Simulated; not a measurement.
Reactions of C2H9ClN2Si, SMILES `CC[Si](N)(N)Cl`.

Computed with an electronic-structure code on PBE0-D4/def2-TZVP structures; ΔE is electronic, products minus reactants. CCSD(T)/CBS is the MP2 limit (def2-TZVPP, def2-QZVPP) plus CCSD(T) − MP2 in def2-TZVPP, frozen cores. This one scheme is used for every species. DFT in def2-TZVPP. For Br outer-core shells are correlated without core-valence functions, which leaves a few kJ/mol of doubt a bond. Scalar relativity is left out up to krypton. Each species was taken in one conformer, which may not be the lowest.

```tsv
reaction	CCSD(T)/CBS(def2) (kJ/mol)
`CC[Si](N)(N)Cl` + H–F → `CC[Si](N)(N)F` + HCl	-42
`CC[Si](N)(N)Cl` + NH₃ → `N[Si](N)(N)Cl` + `CC`	-62
`CC[Si](N)(N)Cl` + HBr → `N[Si](N)(Cl)Br` + `CC`	-103
`CC[Si](N)(N)Cl` + SiH₄ → `N[Si](N)([SiH3])Cl` + `CC`	8
`CC[Si](N)(N)Cl` + `[SiH3]CS` → `N[SiH](N)Cl` + `CC[SiH2]CS`	?
`CC[Si](N)(N)Cl` + HCl → `N[Si](N)(Cl)Cl` + `CC`	-107
`CC[Si](N)(N)Cl` + HBr → `CCBr` + `N[SiH](N)Cl`	?
```

Question: Fill in the missing values. (An estimate is asked.)

Answer: The calculation gave: `CC[Si](N)(N)Cl` + `[SiH3]CS` → `N[SiH](N)Cl` + `CC[SiH2]CS`: +6.7 kJ/mol; `CC[Si](N)(N)Cl` + HBr → `CCBr` + `N[SiH](N)Cl`: +47.7 kJ/mol.

Largest T1 diagnostic: 0.011, for `N[Si](N)([SiH3])Cl`.

Wall-clock times of runs on species here: PBE0-D4/def2-TZVP vibrational analysis (13 runs), 1.2 s to 4.5 min each. They ran on 2 to 4 threads of various AMD EPYC, Arm Neoverse and Intel Xeon processors (where recorded). Some shared hosts; development build.
